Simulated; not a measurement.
Reactions of AlH7OSi2 (`O[SiH2][AlH][SiH3]`).

Gas-phase electronic energies from the program, PBE0-D4/def2-TZVP geometries. CBS: MP2 limit from def2 TZ/QZ plus the TZ coupled-cluster correction, frozen cores. This one scheme is used for every species. Functionals use def2-TZVPP. def2 core potentials past Kr. For Ge, Sn, Te outer-core shells are correlated without core-valence functions, which leaves a few kJ/mol of doubt a bond. Scalar relativity is left out up to krypton. Each species was taken in one conformer, which may not be the lowest.

```
                                                                                 reaction  CCSD(T)/CBS(def2) (eV)
                                   `O[SiH2][AlH][SiH3]` + HCl → `O[SiH2][AlH][Cl]` + SiH₄                   -1.74
    `O[SiH2][AlH][SiH3]` + `C#C[CH](C)[SnH3]` → `C#C[SiH2][AlH][SiH3]` + `C[CH](O)[SnH3]`                    1.08
                  `O[SiH2][AlH][SiH3]` + `C=NC(=N)S` → `C=N[SiH2][AlH][SiH3]` + `N=C(O)S`                       ?
  `O[SiH2][AlH][SiH3]` + `[SiH3]C(Cl)[TeH]` → `[SiH3]C([SiH3])[TeH]` + `O[SiH2][AlH][Cl]`                       ?
`O[SiH2][AlH][SiH3]` + `N[SiH](F)C[SiH3]` → `F[SiH]([SiH3])C[SiH3]` + `[NH2][AlH][SiH2]O`                   -0.13
           `O[SiH2][AlH][SiH3]` + `BC(F)[SiH3]` → `B[SiH2]O` + `F[CH]([SiH3])[AlH][SiH3]`                    0.46
                     `O[SiH2][AlH][SiH3]` + `CB(O)F` → `[OH][AlH][SiH3]` + `CB(F)[SiH2]O`                    0.32
                `O[SiH2][AlH][SiH3]` + `FB[O][GeH3]` → `O[SiH2]OBF` + `[SiH3][AlH][GeH3]`                   -1.29
    `O[SiH2][AlH][SiH3]` + `O=C[SiH2][SiH3]` → `O=C[SiH]([SiH3])[SiH3]` + `O[SiH2][AlH2]`                       ?
                     `O[SiH2][AlH][SiH3]` + `OB(O)Cl` → `OB(Cl)O[SiH3]` + `O[SiH2][AlH2]`                   -0.84
```

**Question.** Fill in the missing values. (Best estimate.)

**Answer.** Computed: `O[SiH2][AlH][SiH3]` + `C=NC(=N)S` → `C=N[SiH2][AlH][SiH3]` + `N=C(O)S`: +0.44 eV; `O[SiH2][AlH][SiH3]` + `[SiH3]C(Cl)[TeH]` → `[SiH3]C([SiH3])[TeH]` + `O[SiH2][AlH][Cl]`: -2.63 eV; `O[SiH2][AlH][SiH3]` + `O=C[SiH2][SiH3]` → `O=C[SiH]([SiH3])[SiH3]` + `O[SiH2][AlH2]`: -0.05 eV.

Largest T1 diagnostic: 0.016, for `O=C[SiH]([SiH3])[SiH3]`.

Wall times of runs on species here (2 to 14 atoms): PBE0-D4/def2-TZVPP single point (29 runs), 0.2 to 13 s each on 2 to 4 threads, plus one NVIDIA H100 GPU for 2 of the runs; PBE0-D4/def2-TZVP relaxation (29 runs), 0.65 s to 4 min each on 2 to 4 threads, plus one NVIDIA H100 GPU for 2 of the runs; CCSD(T)/def2-TZVPP single point (29 runs), 0.25 s to 5.2 min each on 2 to 4 threads, plus one NVIDIA H100 GPU for 2 of the runs; PBE0-D4/def2-TZVP vibrational analysis (18 runs), 1.5 s to 7.1 min each on 2 to 4 threads. They ran on various AMD EPYC, Arm Neoverse and Intel Xeon processors (where recorded). Some hosts and some GPUs were shared with other jobs. The program was a development build.
